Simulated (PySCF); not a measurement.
A side-by-side comparison of computed properties.

First species: C₇H₁₄FOP.
Cartesian coordinates in Å at the GFN2-xTB level; atoms count from 1:
```
atom  x, y, z in Å
C1    -2.8124   -0.9753   -0.2227
C2    -1.7510    0.0711   -0.5246
P3    -0.7546    0.3733    0.9929
O4    -1.5708    0.6907    2.1712
C5     0.3706   -1.0577    1.2348
C6     1.4264   -1.1649    0.1454
C7     2.3043    0.0829    0.0712
C8     1.5367    1.3237   -0.3770
F9     0.9935    1.0863   -1.6286
C10    0.4259    1.7274    0.5767
H11   -3.3427   -0.6996    0.6872
H12   -3.5288   -1.0483   -1.0383
H13   -2.3622   -1.9549   -0.0728
H14   -2.2221    1.0290   -0.7631
H15   -1.1233   -0.2178   -1.3653
H16    0.8296   -0.9111    2.2173
H17   -0.2365   -1.9643    1.2932
H18    2.0623   -2.0325    0.3400
H19    0.9477   -1.3169   -0.8231
H20    2.7467    0.2901    1.0469
H21    3.1130   -0.0932   -0.6414
H22    2.2316    2.1645   -0.5205
H23    0.8525    2.0574    1.5269
H24   -0.1481    2.5601    0.1614
```

Second species: C₄H₁₂N₂Si₂.
Numbering: `[CH2:1]=[CH:2][N:3]1[SiH2:4][CH2:5][NH:6][Si@H:7]1[CH3:8]` (hydrogens: H9, H10 on C1; H11 on C2; H12, H13 on Si4; H14, H15 on C5; H16 on N6; H17 on Si7; H18, H19, H20 on C8)

Levels: PBE0/pcSseg-1 for HOMO energy, LUMO energy and HOMO–LUMO gap. Geometries: GFN2-xTB. Each structure is a single optimised conformer of the isolated species, non-relativistic unless stated; the electronic structure was computed with PySCF and density fitting.

Values for the first species:

```
HOMO energy   : -7.33 eV
LUMO energy   : 0.86 eV
HOMO–LUMO gap : 8.19 eV
```

Problem. Estimate the same properties for the second species, and the change in each.

Solution. 
| property | first | second | second less first |
| --- | --- | --- | --- |
| HOMO energy | -7.33 eV | -6.03 eV | +1.30 eV |
| LUMO energy | 0.86 eV | 0.77 eV | -0.09 eV |
| HOMO–LUMO gap | 8.19 eV | 6.80 eV | -1.39 eV |

Of two timed runs behind this (PBE0/pcSseg-1 NMR shielding; inputs of 20 to 24 atoms), the shorter took 49 s of wall time and the longer 74 s, on one thread of Arm Neoverse N1 (where recorded). Some hosts were shared with other jobs, which can slow a run.
